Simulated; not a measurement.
F4+, 5 electrons, occupied as [He] 2s2 2p1. All-electron calculation, scalar-relativistic Kohn-Sham, r2SCAN, spin-polarised, spherical densities, finite nucleus; open shells are filled with parallel spins first; meta-GGA in the generalised Kohn-Sham scheme; Fermi nuclear charge, rms radius 2.8976 fm. Program: a radial shooting solver on a logarithmic mesh with Libxc functionals.

Normalised radial functions P(r) = r R(r), r in bohr:

```
   r/bohr * 1s down, o 2s down (the largest magnitude, 2.15, reaches the edge; | marks zero, & curves that meet)
  0.00914                             | o   *
  0.01006                             | o   *
  0.01116                             | o    *
  0.01229                             | o    *
  0.01363                             | o     *
  0.01501                             | o      *
  0.01665                             |  o     *
  0.01833                             |  o      *
  0.02018                             |  o       *
  0.02239                             |  o        *
  0.02465                             |   o        *
  0.02735                             |   o         *
   0.0301                             |   o          *
  0.03314                             |   o           *
  0.03677                             |    o           *
  0.04047                             |    o            *
  0.04491                             |    o              *
  0.04943                             |     o              *
  0.05441                             |     o               *
  0.06038                             |     o                *
  0.06646                             |     o                 *
  0.07375                             |     o                  *
  0.08118                             |      o                  *
  0.09007                             |      o                  *
  0.09915                             |      o                   *
   0.1091                             |     o                    *
   0.1211                             |     o                    *
   0.1333                             |     o                    *
   0.1479                             |    o                    *
   0.1628                             |   o                    *
   0.1792                             |   o                   *
   0.1989                             | o                    *
   0.2189                             |o                   *
   0.2429                             o                  *
   0.2674                           o |                *
   0.2967                          o  |              *
   0.3266                        o    |            *
   0.3595                      o      |         *
   0.3989                    o        |       *
   0.4391                   o         |      *
   0.4872                 o           |    *
   0.5363                o            |   *
   0.5903               o             |  *
    0.655               o             | *
    0.721               o             |*
      0.8               o             |*
   0.8806                o            *
   0.9694                 o           *
    1.076                  o          *
    1.184                    o        *
    1.314                     o       *
    1.446                       o     *
    1.605                        o    *
    1.766                          o  *
    1.944                           o *
    2.157                            o*
    2.375                            o*
    2.635                             &
      2.9                             &
```

1s down: eigenvalue -782.51 eV, 0 radial nodes, <r> = 0.175 bohr, 90 % of the charge inside 0.313 bohr. 2s down: eigenvalue -115.30 eV, 1 radial node at r = 0.240 bohr, <r> = 0.846 bohr, 90 % of the charge inside 1.31 bohr.

The calculation behind this needed 0.13 s (wall time) on one thread (processor not recorded).
